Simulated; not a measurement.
Reaction (cleavage of the B–B bond): `CBB(C)F` + `CCO` → `CCOB(C)F` + `BC`

Program: an electronic-structure code. Geometries: PBE0-D4/def2-TZVP. ΔE: electronic, gas phase. CCSD(T)/CBS adds triple-zeta CCSD(T) − MP2 to the extrapolated MP2 energy (def2 sets, frozen cores). This one scheme is used for every species. Each species was taken in one conformer, which may not be the lowest.

| species | HF/CBS(def2) energy (Eh) |
| --- | --- |
| `CBB(C)F` | -228.76908 |
| `CCO` | -154.15752 |
| `CCOB(C)F` | -317.52766 |
| `BC` | -65.47172 |

Problem. Work out ΔE.

Solution. ΔE = (-317.52766) + (-65.47172) − (-228.76908) − (-154.15752) = -0.07278 Eh = -45.7 kcal/mol. CCSD(T)/CBS gives -42.5 kcal/mol.

Largest T1 diagnostic among the species: 0.012.

From PBE to PBE0 (25 % exact exchange), in def2-TZVPP and without D4, ΔE moves by −1.4 kcal/mol. In def2-TZVPP, CCSD(T) changes the Hartree–Fock value by +2.5 kcal/mol (the triples alone add +0.1 kcal/mol) and MP2 changes it by +1.3 kcal/mol.

Wall times of runs on species here: PBE0-D4/def2-TZVP vibrational analysis (2 runs), 38 to 63 s each. They ran on 2 threads (processor not recorded). Development build of the program.
